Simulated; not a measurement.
Results of a calculation; reference values are marked as such.
Initial-state core-level shifts of the einsteinium ion Es+ when its valence configuration changes from [Rn] 5f11 7s1. Code: a radial shooting solver on a logarithmic mesh with Libxc functionals. Model: Dirac Kohn-Sham, LDA (Slater exchange, Perdew-Wang correlation), spin-unpolarised, spherical densities, finite nucleus; open shells fill j = l - 1/2 first; Fermi nuclear charge, rms radius 5.85 fm (estimated from 0.836 A^(1/3) + 0.57 fm). Shifts are changes of the shell-averaged eigenvalues in eV (positive: less bound); the change of the density at the nucleus, which sets a Mossbauer isomer shift, is in e/bohr^3, on a base of 1.115e+07.

[
 {"valence": "5f11 7p1", "4s": "-1.126", "4d": "-1.127", "5p": "-1.131", "6p": "-1.137", "density at nucleus": "-276"},
 {"valence": "5f10 7s1 7p1", "4s": "-7.920", "4d": "-7.912", "5p": "-7.793", "6p": "-5.297", "density at nucleus": "+266"},
 {"valence": "5f12", "4s": "+5.665", "4d": "+5.665", "5p": "+5.633", "6p": "+3.807", "density at nucleus": "-426"},
 {"valence": "5f10.5 6d0.5 7s1", "4s": "-2.614", "4d": "-2.609", "5p": "-2.551", "6p": "-1.402", "density at nucleus": "+90"},
 {"valence": "5f10.5 6d1 7s0.5", "4s": "-1.988", "4d": "-1.983", "5p": "-1.913", "6p": "-0.768", "density at nucleus": "-76"},
 {"valence": "5f10 6d1 7s1", "4s": "-5.330", "4d": "-5.319", "5p": "-5.181", "6p": "-2.773", "density at nucleus": "+187"},
 {"valence": "5f9 6d1 7s2", "4s": "-12.687", "4d": "-12.660", "5p": "-12.307", "6p": "-6.982", "density at nucleus": "+818"},
 {"valence": "5f11 6d1", "4s": "+1.088", "4d": "+1.091", "5p": "+1.115", "6p": "+1.142", "density at nucleus": "-305"},
 {"valence": "5f11 6d0.5 7s0.5", "4s": "+0.569", "4d": "+0.570", "5p": "+0.583", "6p": "+0.595", "density at nucleus": "-157"}
]

Cost: 10 timed runs behind this took 0.26 to 0.38 s of wall time each (median 0.3 s), on one thread (processor not recorded).
